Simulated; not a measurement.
Reactions of FGeH5SSi, SMILES `[F][GeH2][SiH2]S`.

Calculated with an electronic-structure code (gas phase, PBE0-D4/def2-TZVP geometries, no zero-point term in ΔE). CCSD(T)/CBS adds triple-zeta CCSD(T) − MP2 to the extrapolated MP2 energy (def2 sets, frozen cores). This one scheme is used for every species. DFT in def2-TZVPP. Elements past krypton have def2 core potentials. For Ge, In outer-core shells are correlated without core-valence functions, which leaves a few kJ/mol of doubt a bond. Scalar relativity is left out up to krypton. Each species was taken in one conformer, which may not be the lowest.

| reaction | ωB97X-V (kJ/mol) | B2PLYP (kJ/mol) | CCSD(T)/CBS(def2) (kJ/mol) |
| --- | --- | --- | --- |
| `[F][GeH2][SiH2]S` + `N=C[SiH3]` → `[F][GeH2]/[N]=C/[SiH3]` + `[SiH3]S` | -6 | -10 | -7 |
| `[F][GeH2][SiH2]S` + `[SiH3][O][GeH3]` → `[F][GeH2][O][GeH3]` + `[SiH3][SiH2]S` | 49 | 54 | 52 |
| `[F][GeH2][SiH2]S` + H₂ → `[F][GeH3]` + `[SiH3]S` | -12 | -15 | -8 |
| `[F][GeH2][SiH2]S` + `BN(C)[SiH2]Cl` → `[F][GeH2][SiH2]Cl` + `BN(C)[SiH2]S` | 15 | 16 | 16 |
| `[F][GeH2][SiH2]S` + `CNC` → `CN(C)[SiH2]S` + `[F][GeH3]` | -51 | -51 | -52 |
| `[F][GeH2][SiH2]S` + `OCS` → `SCO[SiH2]S` + `[F][GeH3]` | -99 | -101 | -98 |
| `[F][GeH2][SiH2]S` + `C[O][InH2]` → `CO[SiH2]S` + `[F][GeH2][InH2]` | -95 | -97 | -92 |
| `[F][GeH2][SiH2]S` + `C=C(N)Cl` → `[NH2][GeH2][F]` + `C=C(Cl)[SiH2]S` | -56 | -60 | -67 |

Largest T1 diagnostic: 0.017, for `C[O][InH2]`.

Wall-clock times of runs on species here (2 to 14 atoms): PBE0-D4/def2-TZVPP single point (22 runs), 0.05 to 6 s each on 2 to 4 threads; PBE0-D4/def2-TZVP vibrational analysis (16 runs), 0.15 s to 3.1 min each on 2 to 4 threads, plus one NVIDIA H100 GPU for one of the runs. They ran on various AMD EPYC, Arm Neoverse and Intel Xeon processors (where recorded). Some hosts and some GPUs were shared, and the program was a development build.
